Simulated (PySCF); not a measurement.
Stepwise substitution at one centre (Ge OCH3-SH). All species are isolated molecules in the gas phase. One relaxed conformer stands for each flexible species; it need not be the lowest. Strings in code marks are SMILES.

Method: PySCF with PBE0-D4/def2-TZVP // PBE0-D4/def2-SVP. Excitations are Tamm–Dancoff values on a coarser integration grid. The basis has no diffuse functions, so Rydberg states are missing or too high.

```
species                                                  S1 excitation (TDA) (eV)  S1–T1 gap (TDA) (eV)
-------------------------------------------------------  ------------------------  --------------------
0 of 4 OCH3 replaced by SH (`C[O][Ge]([O]C)([O]C)[O]C`)                      6.89                  0.45
1 of 4 OCH3 replaced by SH (`C[O][Ge]([SH])([O]C)[O]C`)                      6.06                  0.52
2 of 4 OCH3 replaced by SH (`[SH][Ge]([O]C)([O]C)[SH]`)                      5.75                   ___
3 of 4 OCH3 replaced by SH                                                   5.16                  0.49
4 of 4 OCH3 replaced by SH                                                   4.97                   ___
```

Problem. Some entries are withheld; supply them.

Solution. 
- 2 of 4 OCH3 replaced by SH (`[SH][Ge]([O]C)([O]C)[SH]`), S1–T1 gap (TDA) (eV): 0.50
- 4 of 4 OCH3 replaced by SH, S1–T1 gap (TDA) (eV): 0.46
